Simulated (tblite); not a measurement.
Compound: C8H9ClSi.
Numbering: `[CH:1]#[C:2]/[CH:3]=[C:4](/[C:5]#[CH:6])[CH2:7][SiH2:8][CH2:9][Cl:10]` (hydrogens: H11 on C1; H12 on C3; H13 on C6; H14, H15 on C7; H16, H17 on Si8; H18, H19 on C9)

Computed geometry: GFN2-xTB, gas phase.

**Question.** Give the optimised bond lengths and angles.

**Answer.** 
```csv
bond,length (Å)
C1≡C2,1.203
C2–C3,1.404
C3=C4,1.347
C4–C5,1.412
C5≡C6,1.202
C4–C7,1.495
C7–Si8,1.911
Si8–C9,1.914
C9–Cl10,1.786
C1–H11,1.049
C3–H12,1.083
C6–H13,1.049
"C7–H14, C7–H15",1.090
"Si8–H16, Si8–H17",1.465
"C9–H18, C9–H19",1.087
```

Bonds in one row agree within 0.01 Å and their mean is given. A selection of angles:
```csv
angle,degrees
C1–C2–C3,179.5
C2–C3–C4,123.1
C3–C4–C5,120.1
C3–C4–C7,123.2
C5–C4–C7,116.6
C4–C5–C6,178.4
C4–C7–Si8,111.0
C7–Si8–C9,108.0
Si8–C9–Cl10,109.0
```

Dihedral angles: C2–C3–C4–C5 180° (antiperiplanar); C3–C4–C7–Si8 91° (anticlinal); C4–C7–Si8–C9 62° (synclinal); C7–Si8–C9–Cl10 61° (synclinal). The mirror-image conformer, all signs reversed, is as good.

The 6 C–C bonds span 1.202 Å (C5≡C6, drawn triple) to 1.495 Å (C4–C7, drawn single), a spread of 0.293 Å. Si8 (SiH2 silicon) is tetrahedral (angles from 107.2° to 112.2°). Of the pairs four or more bonds apart, C2···H15 is among the closest relative to their van der Waals radii: 2.57 Å, 89 % of the sum of Bondi's values.

Point group: C1 (no symmetry element, even within 0.4 Å). Its GFN2-xTB frequencies are all real (lowest 22 cm⁻¹). One conformer, not necessarily the lowest.

On one thread of an Arm Neoverse V2, no GPU, on a shared host, this took 0.53 s wall. These figures are those of the optimisation.
